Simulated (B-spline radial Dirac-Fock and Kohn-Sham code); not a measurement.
## Auger decay of the 4s hole in Mt⁴⁺

System: the Mt⁴⁺ ion, [Rn] 5f14 6d5 (predicted ground configuration).

Model: a relativistic independent-particle model: LDA orbitals of the hole state, radiative multipoles to third order, Auger rates from the Coulomb interaction with a continuum orbital, Dirac-Fock energies. Program: a radial finite-basis atomic code. Kinetic energies are configuration averages from the vacuum level; the two-hole energies are estimated from single-hole states.

| transition | kinetic energy (eV) | width (meV) | share (%) |
| --- | --- | --- | --- |
| N1-N2P1 | 48.63 | 248 | 1.7 |
| N1-N2P2 | 87.97 | 228 | 1.5 |
| N1-N3O1 | 88.34 | 683 | 4.6 |
| N1-N2O6 | 108.5 | 1760 | 11.8 |
| N1-N2O7 | 113.6 | 1880 | 12.6 |
| N1-N2P3 | 125.3 | 271 | 1.8 |
| N1-N3O2 | 193.7 | 906 | 6.1 |
| N1-N3O3 | 371.0 | 504 | 3.4 |
| N1-N4O1 | 456.2 | 358 | 2.4 |
| N1-N3O4 | 526.3 | 362 | 2.4 |
| N1-N3O5 | 552.6 | 449 | 3.0 |
| N1-N5O1 | 561.2 | 487 | 3.3 |
| N1-N5O2 | 666.8 | 181 | 1.2 |
| N1-N3P1 | 678.3 | 148 | 1.0 |
| N1-N3P2 | 717.3 | 174 | 1.2 |
| N1-N3O6 | 738.1 | 208 | 1.4 |
| N1-N3O7 | 743.3 | 318 | 2.1 |
| N1-N6N6 | 819.6 | 189 | 1.3 |
| N1-N6N7 | 848.0 | 342 | 2.3 |
| N1-N7N7 | 879.4 | 306 | 2.0 |
| N1-N6O1 | 1046.1 | 431 | 2.9 |
| N1-N7O1 | 1075.8 | 551 | 3.7 |
| N1-N6O3 | 1328.6 | 366 | 2.4 |
| N1-N7O3 | 1358.4 | 342 | 2.3 |

Coster-Kronig rates are the weakest part of this model and often come out 1.5 to 2.5 times too large. The listed channels hold 78 % of the non-radiative rate. Summed by principal shells, of 15.0 eV in all: NNO 74.1 %, NNP 12.6 %, NNN 7.8 %, NOO 4.5 %, NOP 0.9 %.

Values without a named source are computed, but for edge energies of neutral atoms, which are taken from tables.
